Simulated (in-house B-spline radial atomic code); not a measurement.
Radial electron density of Th⁴⁺, [Xe] 4f14 5d10 6s2 6p6. Level of theory: scalar-relativistic (X2C) PW91, spin-polarised, spherical fractional occupations, Fermi nucleus of rms radius 5.7848 fm; calculated with a radial B-spline atomic code at the basis-set limit.

One-electron X2C: radii and densities carry no picture-change correction, so inner-shell <1/r> comes out high (for 1s by about 2 % at Z = 33, 5 % at 54, 10 % at 75, 30 % at 118) and <r> low.

Columns: r (bohr), 4πr²n(r) (electrons per bohr), bar.

```
0.000222    5.548 #
0.000276    7.327 ##
0.000344    9.636 ##
0.000428    12.57 ###
0.000532    16.28 ####
0.000662       21 #####
0.000823    26.88 #######
 0.00102    34.04 #########
 0.00127    42.95 ###########
 0.00158    53.58 #############
 0.00197    66.07 #################
 0.00245    79.96 ####################
 0.00305    94.89 ########################
 0.00379    109.7 ###########################
 0.00471    122.9 ###############################
 0.00586    132.8 #################################
 0.00729    137.4 ##################################
 0.00907    135.4 ##################################
  0.0113    127.7 ################################
   0.014    118.2 ##############################
  0.0175    112.9 ############################
  0.0217    118.8 ##############################
   0.027    137.7 ###################################
  0.0336    162.1 #########################################
  0.0418    175.7 ############################################
   0.052    167.1 ##########################################
  0.0646    145.7 #####################################
  0.0804    138.1 ###################################
     0.1    155.3 #######################################
   0.124    167.8 ##########################################
   0.155    142.9 ####################################
   0.192    106.8 ###########################
   0.239    104.4 ##########################
   0.298    119.3 ##############################
    0.37    101.7 #########################
   0.461    62.27 ################
   0.573    41.07 ##########
   0.713    35.42 #########
   0.886     26.5 #######
     1.1    16.07 ####
    1.37    10.48 ###
    1.71    7.353 ##
    2.12    4.027 #
    2.64    1.368 
    3.28   0.2743 
    4.08  0.02883 
    5.08 0.001218 
    6.32 2.031e-05
```

On this grid the curve has 4 maxima, near 0.00729, 0.0418, 0.124, 0.298 bohr.

The 6p down radial function P(r) = rR(r), positive near the nucleus:

| r (bohr) | P |
| --- | --- |
| 0.000428 | 0.0009768 |
| 0.000662 | 0.001749 |
| 0.00102 | 0.003162 |
| 0.00158 | 0.005849 |
| 0.00245 | 0.01095 |
| 0.00379 | 0.02045 |
| 0.00586 | 0.03762 |
| 0.00907 | 0.06677 |
| 0.014 | 0.1096 |
| 0.0217 | 0.1565 |
| 0.0336 | 0.1665 |
| 0.052 | 0.06935 |
| 0.0804 | -0.1381 |
| 0.124 | -0.2178 |
| 0.192 | 0.09638 |
| 0.298 | 0.31 |
| 0.461 | -0.2085 |
| 0.713 | -0.4271 |
| 1.1 | 0.4005 |
| 1.71 | 0.8934 |
| 2.64 | 0.4507 |
| 4.08 | 0.06832 |
| 6.32 | 0.001835 |

The calculation behind this took 0.69 s of wall time on one thread (processor not recorded).
